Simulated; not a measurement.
The same substitution along the group O, S, Te.

Isolated molecules relaxed with PBE0-D4/def2-TZVP; ΔE leaves out vibrations. CCSD(T)/CBS adds triple-zeta CCSD(T) − MP2 to the extrapolated MP2 energy (def2 sets, frozen cores). This one scheme is used for every species. def2 core potentials past Kr. For Te outer-core shells are correlated without core-valence functions, which leaves a few kJ/mol of doubt a bond. One conformer a species, not always the lowest.

Task: Order these by ΔE at CCSD(T)/CBS, lowest first. (Best estimate.)
A. `F[SiH2]C[TeH]` + NH₃ → `NC[SiH2]F` + H₂Te
B. `F[SiH2]CS` + NH₃ → `NC[SiH2]F` + H₂S
C. `OC[SiH2]F` + NH₃ → `NC[SiH2]F` + H₂O

Result: C (-24.0 kJ/mol), B (+39.6 kJ/mol), A (+69.5 kJ/mol).

Largest T1 diagnostic: 0.011, for `OC[SiH2]F`.

Wall times of runs on species here: PBE0-D4/def2-TZVP relaxation (8 runs), 0.6 to 45 s each. They ran on 2 to 4 threads of various AMD EPYC and Arm Neoverse processors (where recorded). Some shared hosts; development build.
